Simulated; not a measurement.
Molecule: trihydroxysilane, sum formula H4SiO3, charge 0, multiplicity 1. 
Coordinates optimised at B3LYP-D3(BJ)/def2-TZVP:
```
Si
O 1 1.6348
H 2 0.9613 1 118.22
O 1 1.6377 2 109.18 3 45.11
H 4 0.9606 1 117.30 2 -147.25
O 1 1.6461 2 114.28 3 -72.19
H 6 0.9602 1 118.55 2 -64.93
H 1 1.4697 2 104.43 3 166.63
```

Quantity: atomisation energy (electronic, to ground-state atoms), in kcal/mol. Correlated levels leave the core frozen unless marked. UHF or UKS for open shells. No spin-orbit coupling. No relativistic terms. The coupled-cluster limit lacks core correlation, which all-electron functionals hold. CBS marks a two-point X^-3 extrapolation of the correlation energy; Hartree-Fock from the larger set. The bracket is a focal-point correction in the basis named.

```tsv
level	program	atomisation energy (kcal/mol)	minus last row	rough core time
HF/aug-cc-pV(T+d)Z	unnamed code	528.6	-229.5	-
r2SCAN/def2-TZVPD	unnamed code	748.1	-10.0	under 20 s
B3LYP/def2-TZVPD	unnamed code	739.1	-19.0	under 20 s
HSE06-D4/def2-TZVPD	unnamed code + dftd4	737.0	-21.1	under 20 s
CAM-B3LYP/def2-TZVPD	unnamed code	749.4	-8.7	under 20 s
B2PLYP-D4/def2-TZVPD	unnamed code + dftd4	741.8	-16.3	under 20 s
B2PLYP/def2-TZVPD	unnamed code	739.7	-18.4	under 20 s
RPA@PBE/cc-pV(Q+d)Z	unnamed code	712.2	-45.9	23 s
MP2/STO-3G	unnamed code	548.6	-209.5	-
MP2/6-31G	unnamed code	562.4	-195.7	-
SCS-MP2/cc-pV(D+d)Z	unnamed code	683.0	-75.1	-
SCS-MP2/cc-pV(T+d)Z	unnamed code	746.6	-11.5	-
CCSD/aug-cc-pV(T+d)Z	unnamed code	726.5	-31.6	-
RI-MP2/CBS(cc-pV(T+d)Z,cc-pV(Q+d)Z)+[CCSD(T)-MP2]/cc-pV(Q+d)Z	unnamed code	758.3	0.2	-
CCSD(T)/CBS(cc-pV(T+d)Z,cc-pV(Q+d)Z)	unnamed code	758.1	0.0	-
```

Core times are rough, on shared machines, summed over the molecules involved; a dash marks a level read off another run, or run on other hardware, by another program or under a memory cap.
